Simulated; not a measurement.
Results of a calculation; reference values are marked as such.
The seaborgium ion Sg+, configuration [Rn] 5f14 6d3 7s2 (the NIST ground configuration).

Code: a radial shooting solver on a logarithmic mesh with Libxc functionals. Model: Dirac Kohn-Sham, BLYP, spin-unpolarised, spherical densities, finite nucleus; open shells are shared between the two j in proportion to 2j + 1; Fermi nuclear charge, rms radius 5.97 fm (estimated from 0.836 A^(1/3) + 0.57 fm).

Energy parts (hartree):
part                        energy
total                  -40746.9047
kinetic                 54961.7064
electron-nucleus      -109850.6303
Hartree                 14772.1744
exchange-correlation     -630.1553

Orbitals (lengths in bohr, moments of r in powers of bohr; <r^-3> diverges for s and p1/2; r(max) is where P^2 peaks; r(90%) holds 90 % of the orbital's charge):
orbital	occ.	eigenvalue (hartree)	<1/r>	r(max)	<r^-3>	r(90%)	small-component weight
1s1/2	2	-6068.674	162.6	0.006081	-	0.0205	1.79e-01
2s1/2	2	-1201.086	42.72	0.03845	-	0.0718	4.35e-02
2p1/2	2	-1166.927	42.99	0.02596	-	0.0611	4.40e-02
2p3/2	4	-873.9461	26.92	0.03692	59910	0.0775	3.45e-02
3s1/2	2	-316.6933	15.19	0.1098	-	0.175	1.52e-02
3p1/2	2	-300.3383	15.16	0.1004	-	0.167	1.53e-02
3p3/2	4	-230.4037	10.88	0.1218	15850	0.197	1.25e-02
3d3/2	4	-204.7440	10.79	0.09253	2860	0.175	1.24e-02
3d5/2	6	-191.9944	10.07	0.09792	1995	0.183	1.17e-02
4s1/2	2	-87.55144	6.496	0.2431	-	0.362	5.83e-03
4p1/2	2	-79.72425	6.404	0.2377	-	0.361	5.74e-03
4p3/2	4	-60.25219	4.943	0.2774	4517	0.418	4.66e-03
4d3/2	4	-47.98988	4.774	0.2636	788.6	0.417	4.44e-03
4d5/2	6	-44.67109	4.521	0.2741	531.9	0.432	4.20e-03
4f5/2	6	-28.52515	4.298	0.2262	141.7	0.418	3.85e-03
4f7/2	8	-27.57283	4.203	0.2307	129.7	0.426	3.76e-03
5s1/2	2	-21.45580	2.980	0.4889	-	0.714	2.12e-03
5p1/2	2	-18.08280	2.872	0.4957	-	0.735	2.01e-03
5p3/2	4	-12.76934	2.305	0.5726	1223	0.854	1.58e-03
5d3/2	4	-7.84609	2.092	0.5984	187.9	0.936	1.35e-03
5d5/2	6	-7.07425	1.987	0.6214	123.9	0.976	1.26e-03
5f5/2	6	-1.47640	1.541	0.6977	21.17	1.32	8.01e-04
5f7/2	8	-1.34031	1.498	0.7124	18.85	1.36	7.64e-04
6s1/2	2	-3.63050	1.267	1.001	-	1.53	5.55e-04
6p1/2	2	-2.53672	1.148	1.067	-	1.69	4.64e-04
6p3/2	4	-1.61121	0.9027	1.276	196.3	2.08	3.12e-04
6d3/2	1.2	-0.46672	0.6183	1.649	15.00	3.19	1.44e-04
6d5/2	1.8	-0.40827	0.5729	1.757	9.043	3.44	1.24e-04
7s1/2	2	-0.51754	0.4521	2.451	-	4.06	7.96e-05

The highest occupied level is 6d5/2 at -11.110 eV. The electron density at the nucleus is 2.053e+07 e/bohr^3.

Timing: the calculation behind this took 0.2 s of wall time on one thread (processor not recorded).
